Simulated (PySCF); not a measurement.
Several compounds and their computed core spectra got separated.

Method used: delta-SCF UKS SCAN, pcX-2 on the ionised atom, pcseg-1 elsewhere, spin-free X2C (PySCF 2.14.0). Geometries: PBE0-D3(BJ)/def2-SVP; isolated species, one conformer each.

Line lists (1s up to Mg, 2p3/2 beyond; areas count atoms within a level, one atom standing for each set equivalent by bonding):
1. C 1s: 291.67 eV; N 1s: 404.43 eV; Si 2p3/2: 106.33 (area 1), 106.54 (area 1) eV
2. C 1s: 290.01 (area 2), 290.63 (area 1) eV; Si 2p3/2: 106.04 eV
3. C 1s: 296.74 eV; N 1s: 407.24 eV; O 1s: 538.41 eV; F 1s: 693.70 eV

Structures:
A. `[SiH2](NC)[SiH3]`
B. `NC(=O)F`
C. `C1C[SiH2][SiH2]C1`

**Question.** Which list belongs to which compound?

**Answer.** 
- 1 = A: no other candidate has this set of levels. C 1s: 291.67 N-methyl carbon; N 1s: 404.43 silicon-bound nitrogen; Si 2p3/2: 106.33 SiH3 silicon, 106.54 SiH2 silicon.
- 2 = C: no other candidate has this set of levels. C 1s: 290.01 sp3 carbon bound to silicon (×2), 290.63 ring CH2 carbon; Si 2p3/2: 106.04 SiH2 silicon (×2).
- 3 = B: no other candidate has this set of levels. C 1s: 296.74 carbonyl carbon; N 1s: 407.24 nitrogen bound to a carbonyl carbon; O 1s: 538.41 carbonyl oxygen; F 1s: 693.70 acyl fluorine.

The 2p values aren't plain energy differences: one relaxed spin-free 2p hole is combined with a matrix within the shell (ground-state 2p orbital-energy differences and spin–orbit coupling). 2p3/2, the mean of its two sublevels, lies a third of the splitting below the shell's mean and 2p1/2 two thirds above it; the statistical areas are 2:1.

Run times: 3 timed runs behind this (inputs of 6 to 15 atoms) took 7.6 to 61 s of wall time each, on one thread of Arm Neoverse V1 (where recorded). Some hosts were shared, so the times are rough.
